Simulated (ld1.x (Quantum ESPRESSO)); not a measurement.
# Cd (Z = 48): ultrasoft pseudisation with PBE, scalar-relativistic reference atom.

Input for ld1.x (Quantum ESPRESSO) 7.5:

```
&input
   title='Cd', zed=48., rel=1, dft='PBE', iswitch=3,
   config='[Kr] 4d10 5s1 5p1',
   nld=3, rlderiv=3.05, eminld=-3.0, emaxld=5.0, deld=0.02
 /
 &inputp
   pseudotype=3, tm=.true., lloc=-1, rcloc=2.05,
   nlcc=.true., new_core_ps=.true.,
   which_augfun='PSQ', rmatch_augfun_nc=.true.,
   file_pseudopw='Cd.UPF', file_wfcaegen='ae.wfc', file_wfcncgen='nc.wfc', file_beta='beta', file_chi='chi', file_wfcusgen='us.wfc'
 /
6
5S  1  0   1.00   0.00  1.70  2.35  0.0
5S  1  0   0.00   2.65  1.70  2.35  0.0
5P  2  1   1.00   0.00  2.25  2.80  0.0
5P  2  1   0.00   0.20  2.25  2.80  0.0
4D  3  2  10.00   0.00  1.10  1.50  0.0
4D  3  2   0.00   0.40  1.10  1.50  0.0
 &test
   configts(1)='4d10 5s1 5p1'
 /
```

Command:

```bash
ld1.x < Cd.in > Cd.out
```

Output (shortened: banner, matrices, multipoles, cross overlaps and the repeated all-electron block are left out):

```
[... start of the log left out ...]
     s(4P/4P) =  1.000000  <r> =   0.9602  <r2> =    1.0564  r(max) =   0.8427
     s(3D/3D) =  1.000000  <r> =   0.3347  <r2> =    0.1333  r(max) =   0.2668
     s(4D/4D) =  1.000000  <r> =   1.2796  <r2> =    1.9924  r(max) =   0.9790
     s(5S/5S) =  1.000000  <r> =   2.8116  <r2> =    9.1315  r(max) =   2.2906
     s(5P/5P) =  1.000000  <r> =   4.1852  <r2> =   20.9162  r(max) =   3.1702

     ------------------------ End of All-electron run ------------------------

     --------------------- Generating US pseudopotential ---------------------

      Generating local potential from pseudized AE potential:
      Matching radius rcloc =   2.0500

      Local pseudo, rcloc= 2.073 Estimated cut-off energy=     5.80 Ry

      Computing core charge for nlcc:

       r > 0.73 : true rho core
      Core charge pseudized with two Bessel functions
      Integrated core pseudo-charge :  12.80
      Wfc-us  5S rcutus= 2.349  Estimated cut-off energy=     8.12 Ry
      Wfc-us  5S rcutus= 2.349  Estimated cut-off energy=    15.07 Ry
      Wfc-us  5P rcutus= 2.798  Estimated cut-off energy=     9.38 Ry
      Wfc-us  5P rcutus= 2.798  Estimated cut-off energy=     9.93 Ry
      Wfc-us  4D rcutus= 1.498  Estimated cut-off energy=    51.76 Ry
      Wfc-us  4D rcutus= 1.498  Estimated cut-off energy=    60.40 Ry

     Q pseudized with Bessel functions
     Expected ecutrho=     332.9323 due to l1=  2   l2=  2

 %%%%%%%%%%%%%%%%%%%%%%%%%%%%%%%%%%%%%%%%%%%%%%%%%%%%%%%%%%%%%%%%%%%%%%%%%%%%%%
     Error in routine chargeps (1):
     negative rho
 %%%%%%%%%%%%%%%%%%%%%%%%%%%%%%%%%%%%%%%%%%%%%%%%%%%%%%%%%%%%%%%%%%%%%%%%%%%%%%

     stopping ...
```

The run stopped because the spherical valence density built from the smooth waves and the augmentation charge turned negative at some radius.

The run took about 0.72 s on one core of a shared server CPU.
